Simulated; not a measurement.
The numbers below are computed, except where a source is named.
Q: The table gives one normalised radial function P(r) = r R(r) of Md53+ in [Kr] 4d10 4f2 (r in bohr). Code: a radial shooting solver on a logarithmic mesh with Libxc functionals. Model: non-relativistic Kohn-Sham, TPSS, spin-polarised, spherical densities, point nucleus; open shells are filled with parallel spins first (spin-orbit coupling, left out, can overturn this in heavy ions); meta-GGA in the generalised Kohn-Sham scheme; relativity is left out, which matters for an element this heavy.

r          P
0.0009424   0.0049
0.001384    0.0103
0.002031    0.0216
0.002982    0.0443
0.004378    0.0888
0.006428    0.1721
0.009437    0.3167
0.01385     0.5378
0.02034     0.8040
0.02986     0.9631
0.04384     0.7045
0.06437    -0.2042
0.0945     -1.2415
0.1387     -0.9346
0.2037      1.0658
0.2991      2.1950
0.4391      1.1450
0.6446      0.1722
0.9464      0.0050
1.389       0.0000

Which n and l does it have? It may be an empty orbital.

A: n = 4, l = 1: the number of nodes gives n - l - 1 = 2, the rise at small r (about r^(l+1)) gives l, and the extent must fit the shell. The curve is that of 4p down; the table hardly tells the two spins apart. 4p down: eigenvalue -3583.0 eV, 2 radial nodes at r = 0.0601, 0.169 bohr, <r> = 0.298 bohr, 90 % of the charge inside 0.424 bohr.

Time and hardware: the run behind this took 0.16 s of wall time on one thread (processor not recorded).
